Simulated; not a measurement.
Isolated molecules relaxed with PBE0-D4/def2-TZVP; ΔE leaves out vibrations. CCSD(T)/CBS adds triple-zeta CCSD(T) − MP2 to the extrapolated MP2 energy (def2 sets, frozen cores). Functionals use def2-TZVPP. HSE06 is defined as in plane-wave codes. For Ge outer-core shells are correlated without core-valence functions, which leaves a few kJ/mol of doubt a bond. Scalar relativity is left out up to krypton. One conformer a species, not always the lowest.

Reaction (germylene formation by 1,1-elimination): `[SiH3][GeH2][CH2]S` → `[GeH2]` + `[SiH3]CS`

`[SiH3][GeH2][CH2]S`:

Cartesian coordinates in Å:
```
Si -0.455 -0.937 -1.653
Ge 0.892 -0.454 0.250
C -0.197 0.560 1.539
S -1.003 1.979 0.760
H -1.816 -1.327 -1.199
H 0.135 -2.070 -2.417
H -0.555 0.240 -2.552
H 2.091 0.437 -0.138
H 1.445 -1.732 0.915
H 0.382 0.867 2.411
H -1.011 -0.078 1.887
H 0.093 2.515 0.197
```

`[GeH2]`:

Z-matrix (Å, degrees):
```
Ge
H 1 1.595
H 1 1.594 2 90.6
```

`[SiH3]CS`:

```xyz
9

Si   -0.919    0.091   -0.560
C     0.905    0.031   -0.117
S     1.173   -0.799    1.473
H    -1.447   -1.289   -0.706
H    -1.128    0.839   -1.830
H    -1.655    0.785    0.530
H     1.436   -0.576   -0.854
H     1.365    1.021   -0.119
H     0.270   -0.104    2.183
```

```csv
level,ΔE (kJ/mol),difference from CCSD(T)/CBS
LDA (SPW92),214.4,34.7
PBE-D4,181.8,2.1
revPBE-D4,171.9,-7.8
BHLYP-D4,169.6,-10.1
CAM-B3LYP-D4,168.1,-11.6
B2PLYP,164.9,-14.8
r2SCAN,188.6,8.9
r2SCANh,188.8,9.1
HSE06,179.9,0.2
BHLYP,154.3,-25.4
LC-ωPBE,189.3,9.6
RPA@PBE/def2-TZVPP,167.6,-12.1
HF/def2-SVP,141.3,-38.4
CCSD/def2-SVP,164.0,-15.7
CCSD(T)/def2-SVP,169.1,-10.6
HF/def2-TZVPP,136.5,-43.2
CCSD(T)/CBS,179.7,0
```

Largest T1 diagnostic among the species: 0.012.

Leaving LDA and LC-ωPBE aside and taking each functional with its dispersion term where it has one, the values, not all of them listed here, spread over 44.1 kJ/mol, from BLYP-D4 to PBE-QIDH. LDA lies +42.2 kJ/mol from PBE without D4. From BLYP to BHLYP (50 % exact exchange), in def2-TZVPP and without D4, ΔE moves by +21.3 kJ/mol.

CCSD(T)/CBS has its own doubt, a few kJ/mol and more with outer-core shells, so smaller differences from it don't rank the levels.

Wall-clock times of runs on species here (3 to 12 atoms): CCSD(T)/def2-SVP single point (3 runs), 0.55 to 11 s each; revPBE-D4/def2-TZVPP single point (3 runs), 0.45 to 3.2 s each; PBE0-D4/def2-TZVPP single point (3 runs), 0.55 to 3.7 s each; LC-wPBE/def2-TZVPP single point (2 runs), 3 to 4.4 s each; PBE0-D4/def2-TZVP relaxation (3 runs), 2.7 to 30 s each; PBE0-D4/def2-TZVP vibrational analysis (3 runs), 3 s to 4.1 min each. They ran on 2 to 4 threads of Arm Neoverse V1 or Arm Neoverse V2 (where recorded). Some hosts were shared with other jobs. The program was a development build.
